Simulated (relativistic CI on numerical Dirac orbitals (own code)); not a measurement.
Method of calculation: Dirac-Coulomb-Breit CI, orbitals from a KLI potential per configuration, model QED, unscaled Slater integrals (own radial code, finite nucleus).

The strongest absorption lines from the ground level of an ion, among the configurations computed and to levels below about 1070 eV (vacuum wavelength in Å, gf): 11.667 (7.6e-05), 11.679 (0.0024), 11.891 (0.00023), 11.896 (0.00011), 11.946 (5.1e-05), 12.056 (7e-05), 22.726 (2.3), 23.058 (0.00035).

(1) Which ion is it?
A. Fl LVI
B. Fl LIV
C. Rf XLVI
D. Fl LVIII

Results:

(1) A. Fl LVI has 59 electrons and the ground level 4s2 4p6 4d10 4f13 2F°_7/2; the strongest line goes to 4s2 4p6 4d9 4f14 2D_5/2. The pattern of lines fixes the number of electrons, and along that sequence the line energies rise steadily with the charge (about as its square where n changes within one kind of shell, about linearly where n is kept but much faster in heavy ions where fine structure, which grows about as Z⁴, sets the gap, and irregularly where shells cross), which fixes Z. Configurations outside the model, such as inner-shell arrays, can give stronger lines. At this charge energies of transitions that change n are usually good to better than 1 %, and those within a shell (Δn = 0) to a few per cent.

LS names give the leading component of a level, which can be under half, so a name can repeat, a term be missing and a line seem to break the LS rules.

Cost: the run behind this took 1.9 s (wall time) on one thread (processor not recorded).
